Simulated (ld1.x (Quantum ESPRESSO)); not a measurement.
## Np (Z = 93), ultrasoft: configuration errors across variants

ld1.x (Quantum ESPRESSO) 7.5 input, shortened:

```
&input
   title='Np', zed=93., rel=1, dft='PBE', iswitch=3,
   config='[Rn] 5f4 6d1 7s2 7p0'
 /
 &inputp
   pseudotype=3, tm=.true., lloc=-2, rcloc=2.80,
   nlcc=.true., new_core_ps=.true.,
   which_augfun='PSQ', rmatch_augfun=0.95
 /
8
6S  1  0   2.00   0.00  1.80  2.50  0.0
7S  2  0   2.00   0.00  1.80  2.50  0.0
6P  2  1   6.00   0.00  2.30  2.85  0.0
7P  3  1   0.00   0.00  2.30  2.85  0.0
6D  3  2   1.00   0.00  2.45  3.00  0.0
6D  3  2   0.00   3.45  2.45  3.00  0.0
5F  4  3   4.00   0.00  1.05  1.15  0.0
5F  4  3   0.00   0.80  1.05  1.15  0.0
 &test
   configts(1)='5f4 6s2 6p6 6d1 7s2 7p0'
 /
```

All-electron excitation energies from the reference (eV): (1) 5f4 6s2 6p6 6d1 7s1 7p0 6.817; (2) 5f4 6s2 6p6 6d1 7s0 7p0 19.071; (3) 5f4 6s2 6p6 6d0 7s0 7p0 37.419; (4) 5f4 6s2 6p6 6d1 7s0 7p1 10.936; (5) 5f4 6s2 6p6 6d1 7s0 7p2 6.756; (6) 5f4 6s2 6p6 6d1 7s1.5 7p0 2.765; (7) 5f3 6s2 6p6 6d1 7s2 7p0 9.597.

The overlap operator is not positive definite (basis up to 400 Ry) in “local potential all-electron potential smoothed inside 1.60 bohr (lloc = -1)”. Such files are unfit for use, however small their errors in these radial tests.

4 further variants failed, have other tests or another functional or relativity, and are left out.

A true bound ghost makes a file unfit for plane-wave use even where its test errors are small: the radial tests pick states by their node count and pass the ghost by.

Errors AE − PS in meV (a dash: test not solved or not reliable):

| change | (1) | (2) | (3) | (4) | (5) | (6) | (7) | bound ghosts |
| --- | --- | --- | --- | --- | --- | --- | --- | --- |
| base | -4.6 | -15 | -31 | -9.5 | -7.3 | -1.8 | -5.5 | none |
| wave 5f channel at 0.8 Ry: rcut 1.05, rcutus 1.15 bohr becomes 5f channel at 3.83 Ry: rcut 1.05, rcutus 1.15 bohr | -4.6 | -15 | -31 | -9.6 | -7.2 | -1.8 | -10 | none |
| waves 6d (bound): rcut 2.45, rcutus 3.18 bohr; 6d channel at 3.45 Ry: rcut 2.45, rcutus 3.18 bohr | -4.9 | -16 | -37 | -9.9 | -7.3 | -1.9 | -12 | none |
| local potential all-electron potential smoothed inside 1.60 bohr (lloc = -1) | -4.7 | -13 | -0.2 | +2.2 | -1.4 | -1.9 | – | s (p not tested, overlap not positive) |

Task: Give the same row for: waves 6p (bound): rcut 1.80, rcutus 1.90 bohr; 7p (bound): rcut 1.80, rcutus 1.90 bohr.

Result: -4.6, -15, -31, -9.9, -7.4, -1.8, +2.3; bound ghosts: none.

Run times: 5 timed runs behind this needed 2.5 to 3.7 s of wall time each (median 2.6 s), on one thread (processor not recorded).
